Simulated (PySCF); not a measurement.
## Removing the step error of a finite difference

System: C2H3ClSi, singlet, geometry from GFN2-xTB. Level: PBE/def2-SVP, polarisability run with PySCF. Sums are taken with unrounded values, so a last digit can differ.

Second differences of the energy in a field along z gave a polarisability along z of 39.002 bohr³ at step 0.02 and 39.230 bohr³ at step 0.05 (atomic units).

Problem. Extrapolate to zero step.

Solution. The leading error of a symmetric difference goes as h², so A(h) = A0 + c h². Then c = (39.230 - (39.002))/(0.05² - 0.02²) = 108 (atomic units) and A0 = 39.002 - c × 0.02² = 38.959 bohr³. The analytic value from the same program and level is 38.960 bohr³: the smaller step missed it by 0.043, the extrapolation by 0.000.
